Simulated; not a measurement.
## H-ended Si nanodots with Ga on the central site: computed trends

3 gas-phase species were relaxed and their properties computed with PBE-D3(BJ)/def2-SVP. The same level gave the geometry.

Orbital energies are measured against the vacuum level. The electron affinity is E(N) − E(N + 1) at the parent's geometry.

A: GaSi16H36 nanodot (central Si replaced) (53 atoms, charge 0, multiplicity 2)
B: GaSi28H36 nanodot (central Si replaced) (65 atoms, charge 0, multiplicity 2)
C: GaSi34H36 nanodot (central Si replaced) (71 atoms, charge 0, multiplicity 2)

| species | highest occupied spin orbital (eV) | vertical electron affinity (Delta-SCF) (eV) | dipole moment (D) |
|---|---|---|---|
| A | -5.70 | 3.83 | 0.00 |
| B | -5.70 | 3.99 | 0.00 |
| C | -5.67 | 4.03 | 0.00 |

The highest occupied spin orbital runs from -5.70 eV (A) to -5.67 eV (C), a spread of 0.03 eV. The vertical electron affinity (Delta-SCF) runs from 3.83 eV (A) to 4.03 eV (C), a spread of 0.20 eV. The dipole moment runs from 0.00 D (B) to 0.00 D (A), a spread of 0.00 D.

Limits: lone species in the gas phase, one start for each with no search for lower structures at the DFT level, no frequency check at the DFT level, no zero-point, thermal or spin–orbit terms unless named. Members left out of the table because their bonds changed, their electronic state was unstable or doubtful, or their runs didn't finish: 2.

Codes: unnamed code.
